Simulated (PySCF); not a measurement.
## Electron correlation in Bh⁹²⁺ (bohrium, charge +92)

[Ne] 3s2 3p3, high-spin 4S determinant. Computed with PySCF 2.14 in an uncontracted even-tempered set (16 s from 39 bohr⁻², ratio 2.5; 13 p from 51 bohr⁻², ratio 2.5; 4 d from 190 bohr⁻², ratio 2.7; 4 f from 280 bohr⁻², ratio 2.7), with scalar relativity by spin-free X2C-1e. Frozen: 1s2; 13 electrons correlated; the 18 highest virtual orbitals of each spin left out.

| level | correlation energy (mhartree) |
| --- | --- |
| CCSD | -636.56 |
| (T) | -0.17 |
| CCSD(T) | -636.73 |

Diagnostics: T1 = 4.7e-05, D1 = 0.0001, largest double amplitude 0.008.

Spin-orbit coupling is strong in this species (close to jj coupling), so the high-spin LS determinant is a model state, not a physical level.

Cost of the coupled-cluster step: of the order of 29 core-seconds, for 13 correlated electrons.

At this charge the one-electron X2C treatment keeps the bare 1/r₁₂, with no two-electron picture change or Breit term. The effect here is smaller than on the frozen 1s shell; and a scalar Hamiltonian misses the large spin-orbit splitting of the p shells, which matters for ns² → np² pairs.

Spin-orbit coupling is strong in this species, so the high-spin LS determinant is a model state.
